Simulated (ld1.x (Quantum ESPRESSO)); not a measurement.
**Which change was made? (Th, TM)**

ld1.x (Quantum ESPRESSO) 7.5 input, shortened:

```
&input
   title='Th', zed=90., rel=1, dft='PZ', iswitch=3,
   config='[Rn] 5f0 6d2 7s0.5 7p0'
 /
 &inputp
   pseudotype=2, tm=.true., lloc=2,
   nlcc=.false.
 /
4
6S  1  0   2.00   0.00  1.95  1.95  0.0
6P  2  1   6.00   0.00  2.00  2.00  0.0
5F  4  3   0.00   0.00  1.70  1.70  0.0
6D  3  2   2.00   0.00  2.35  2.35  0.0
 &test
   configts(1)='5f0 6s2 6p6 6d2 7s0.5 7p0'
 /
```

Occupied shells without a wave of their own: 7s. They enter only through the test configuration that unscreens the potential.

Cutoffs, loose and tight: the cutoffs (Ry, on a coarse ladder) from which the occupation-weighted sum of valence levels, in a spherical-Bessel basis at the reference potential, stays within 10 and 1 mRy of its value at 400 Ry. They do not see the model core or the augmentation charge, which bear on the density cutoff. Test errors are all-electron minus pseudo excitation energies from the reference, over the configurations 5f0 6s2 6p6 6d2 7s2 7p0; 5f0 6s2 6p6 6d2 7s1 7p0; 5f0 6s2 6p6 6d2 7s0 7p0; 5f0 6s2 6p6 6d1 7s2 7p1; 5f0 6s2 6p6 6d0 7s0 7p0; 5f1 6s2 6p6 6d2 7s0 7p0; 5f0 6s1 6p6 6d2 7s2 7p0 (two spin-polarised tests are not counted in the largest error); variants that change the core or the reference have their own tests.

The base gives: outcome: generated, misses its reference levels by 0.69 eV; cutoff, loose: 45 Ry; cutoff, tight: 70 Ry; bound ghosts: none; largest test error (meV): +1403.

(1) After one change the result is: outcome: generated, misses its reference levels by 0.85 eV; cutoff, loose: 40 Ry; cutoff, tight: 55 Ry; bound ghosts: none; largest test error (meV): +1598. Which change was it?
A. wave 6s (bound): rc 1.95 bohr becomes 6s (bound): rc 2.26 bohr
B. reference 5f0 6s2 6p6 6d2 7s2 7p0
C. wave 6d (bound): rc 2.35 bohr becomes 6d (bound): rc 2.06 bohr

Answers

(1) A. The others give: wave 6d (bound): rc 2.35 bohr becomes 6d (bound): rc 2.06 bohr → outcome: failed: run_pseudo: Errors in PS-KS equation | reference 5f0 6s2 6p6 6d2 7s2 7p0 → outcome: generated, misses its reference levels by 0.52 eV; cutoff, loose: 45 Ry; cutoff, tight: 70 Ry; bound ghosts: none; largest test error (meV): -2357.

Cost: 4 timed runs behind this (1 unconverged or failed) lasted 0.69 to 4.6 s of wall time each, on one thread (processor not recorded).
